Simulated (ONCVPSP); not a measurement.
## Varying the ONCV potential for Pa

Base potential:

Pa (Z = 91), optimised norm-conserving Vanderbilt (ONCV), made with ONCVPSP 4.0.1 (PBEsol, scalar-relativistic). Core [Xe] 4f14 5d10, reference 5f2 6s2 6p6 6d1 7s1.5 (charge +0.5). Waves: 6s+7s: rc 2.30 bohr, ncon 3, nbas 6, qcut 4.7 1/bohr, 2 projectors; 6p: rc 2.00 bohr, ncon 4, nbas 9, qcut 3.3 1/bohr, 3 projectors, debl 2.2 Ha; 6d: rc 2.70 bohr, ncon 4, nbas 7, qcut 3.5 1/bohr, 2 projectors, debl 1.1 Ha; 5f: rc 2.05 bohr, ncon 3, nbas 7, qcut 9.1 1/bohr, 2 projectors, debl 3 Ha. Local part: polynomial inside 1.45 bohr (lpopt 5, dvloc0 0 Ha). Core correction: Teter function, fcfact 4.75, rcfact 1.4.

All-electron outer shells of the reference configuration (PBEsol, scalar-relativistic, ld1.x):

| shell | level (eV) | outermost node (bohr) | outermost maximum (bohr) |
| --- | --- | --- | --- |
| 5d | -95.92 | 0.43 | 0.82 |
| 6s | -48.59 | 0.80 | 1.39 |
| 6p | -25.28 | 0.91 | 1.65 |
| 7s | -6.61 | 1.79 | 3.45 |
| 5f | -5.21 | 0.45 | 1.11 |
| 6d | -5.02 | 1.10 | 2.43 |

Cutoffs, loose and tight: the cutoffs (Ha) at which the residual kinetic energy of the hardest occupied pseudo-wave falls to 1 and 0.1 mHa per electron. They do not see the model core or the augmentation charge, which bear on the density cutoff. Test errors are all-electron minus pseudo excitation energies from the reference, over the configurations 5f2 6s2 6p6 6d1 7s2; 5f2 6s2 6p6 6d1 7s1; 5f2 6s2 6p6 6d1 7s0; 5f2 6s2 6p6 6d2 7s1. A dash means not determined; rows that change the core or the reference have their own tests. The largest error is taken over the tests solved by every variant that gives reliable tests at all: 5f2 6s2 6p6 6d1 7s0; 5f2 6s2 6p6 6d1 7s1; 5f2 6s2 6p6 6d2 7s1.

A true bound ghost makes a file unfit for plane-wave use even where its test errors are small: the radial tests pick states by their node count and pass the ghost by.

| change | outcome | cutoff, loose | cutoff, tight | bound ghosts | GHOST(+) flags above zero | largest test error (meV) |
| --- | --- | --- | --- | --- | --- | --- |
| base | generated | 52 Ha | 68 Ha | s | p, d | -15 |
| f: rc 1.74 | generated | 52 Ha | 68 Ha | s | p, d | -15 |
| f: rc 1.88 | generated | 52 Ha | 68 Ha | s | p, d | -15 |
| f: rc 2.14 | generated | 52 Ha | 68 Ha | s | p, d | -15 |
| f: rc 2.5 | generated | 52 Ha | 68 Ha | s | p, d | -16 |
| f: rc 2.64 | generated | 52 Ha | 68 Ha | s | p, d | -17 |
| f: rc 2.92 | generated | 52 Ha | 68 Ha | s | p, d | -18 |

Task: What comes out with this change to the base: f: rc 1.44; local potential polynomial inside 1.44 bohr (lpopt 5, dvloc0 0 Ha)?

Result: outcome: generated; cutoff, loose: 52 Ha; cutoff, tight: 68 Ha; bound ghosts: s; GHOST(+) flags above zero: p, d; largest test error (meV): -11.

Reading the sweep of the f radius (base included, trends over the rows without a ghost): Bound ghosts are found at 1.44, 1.74, 1.88, 2.05, 2.14, 2.5, 2.64, 2.92 bohr. Every judged row has one, so this setting neither creates nor removes them.

Run times: 7 timed runs behind this needed 7.9 to 8.6 s of wall time each (median 8.1 s), on one thread (processor not recorded).
